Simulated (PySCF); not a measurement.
Molfile (atoms numbered from 1):
```
C4H13BCl2N2Si
     RDKit          3D

 23 22  0  0  0  0  0  0  0  0999 V2000
   -1.1648    0.1546    2.1002 C   0  0  0  0  0  0  0  0  0  0  0  0
   -0.5050    0.2252    0.8212 N   0  0  0  0  0  0  0  0  0  0  0  0
   -1.3232   -0.1582   -0.2992 C   0  0  0  0  0  0  0  0  0  0  0  0
    1.0493    0.9696    0.6788 Si  0  0  0  0  0  4  0  0  0  0  0  0
    2.1351    0.1833    1.8073 N   0  0  0  0  0  0  0  0  0  0  0  0
    2.1071   -1.2498    1.9963 C   0  0  0  0  0  0  0  0  0  0  0  0
    3.1348    0.9316    2.5823 C   0  0  0  0  0  0  0  0  0  0  0  0
    4.2878    0.9129    1.5306 B   0  0  0  0  0  0  0  0  0  0  0  0
    5.4386   -0.4159    1.4447 Cl  0  0  0  0  0  0  0  0  0  0  0  0
    4.3695    2.1500    0.2785 Cl  0  0  0  0  0  0  0  0  0  0  0  0
   -0.4650    0.4197    2.9077 H   0  0  0  0  0  0  0  0  0  0  0  0
   -1.5335   -0.8682    2.3082 H   0  0  0  0  0  0  0  0  0  0  0  0
   -2.0345    0.8381    2.1661 H   0  0  0  0  0  0  0  0  0  0  0  0
   -1.6915   -1.1965   -0.1904 H   0  0  0  0  0  0  0  0  0  0  0  0
   -2.2127    0.4923   -0.4161 H   0  0  0  0  0  0  0  0  0  0  0  0
   -0.7469   -0.1046   -1.2343 H   0  0  0  0  0  0  0  0  0  0  0  0
    1.4066    0.8280   -0.7655 H   0  0  0  0  0  0  0  0  0  0  0  0
    1.1199    2.4105    1.0798 H   0  0  0  0  0  0  0  0  0  0  0  0
    1.9667   -1.5032    3.0637 H   0  0  0  0  0  0  0  0  0  0  0  0
    1.2593   -1.6714    1.4368 H   0  0  0  0  0  0  0  0  0  0  0  0
    3.0290   -1.7512    1.6521 H   0  0  0  0  0  0  0  0  0  0  0  0
    2.7628    1.9424    2.8115 H   0  0  0  0  0  0  0  0  0  0  0  0
    3.3475    0.4130    3.5304 H   0  0  0  0  0  0  0  0  0  0  0  0
  1  2  1  0
  2  3  1  0
  2  4  1  0
  4  5  1  0
  5  6  1  0
  5  7  1  0
  7  8  1  0
  8  9  1  0
  8 10  1  0
  1 11  1  0
  1 12  1  0
  1 13  1  0
  3 14  1  0
  3 15  1  0
  3 16  1  0
  4 17  1  0
  4 18  1  0
  6 19  1  0
  6 20  1  0
  6 21  1  0
  7 22  1  0
  7 23  1  0
M  END
```

Geometry: PBE0-D3(BJ)/def2-SVP; GIAO shifts from PySCF, gas phase, non-relativistic, averaged over equivalent atoms.

At PBE0/pcSseg-1 (256 basis functions, 74 s wall time on 1 thread of an Arm Neoverse V2, shared host):
```tsv
atoms	δ (ppm)
C7	47.7
C1/C3	38.4
C6	34.6
N2	27.9
N5	15.4
Si4	-17.3
B8	45.9
Cl9/Cl10	218.6
H17/H18	4.66
H22/H23	2.61
H11/H12/H13/H14/H15/H16	2.52
H19/H20/H21	2.41
```

Shifts are taken against calculated references (same method and geometry level): 13C (σ = 184.41 ppm) and 29Si (σ = 351.99 ppm) and 1H (σ = 31.27 ppm) against TMS; 15N (σ = 265.67 ppm) against NH3; 11B (σ = 100.73 ppm) vs BF3·OEt2; 35Cl (σ = 943.27 ppm) vs HCl.

What do these become at HF/pcSseg-1?

## Answers


| atoms | δ at HF/pcSseg-1 | change |
| --- | --- | --- |
| C7 | 40.8 | -6.9 |
| C1/C3 | 34.6 | -3.8 |
| C6 | 31.7 | -2.9 |
| N2 | 4.4 | -23.5 |
| N5 | -13.3 | -28.7 |
| Si4 | -20.8 | -3.5 |
| B8 | 50.1 | +4.2 |
| Cl9/Cl10 | 148.1 | -70.5 |
| H17/H18 | 4.05 | -0.61 |
| H22/H23 | 2.38 | -0.23 |
| H11/H12/H13/H14/H15/H16 | 2.35 | -0.17 |
| H19/H20/H21 | 2.32 | -0.09 |

Referencing at the same level of theory: 13C (σref 190.85) and 29Si (σref 393.43) and 1H (σref 31.69) vs TMS; NH3 for 15N (σref 265.72); 11B (σref 115.29) against BF3·OEt2; 35Cl (σref 955.90) against HCl.

The largest change is at Cl9/Cl10 (chlorine bonded to B). Cost: 256 basis functions, 42 s wall time on 1 thread of an Arm Neoverse V2, shared host. The order of the carbon signals is the same at both levels.

A carbon bonded to boron is broadened by the quadrupolar boron nucleus and is often missing from a measured spectrum. Experimental scales use liquid or dissolved standards, which lie at an offset from isolated NH3 (liquid NH3: subtract about 20 ppm).
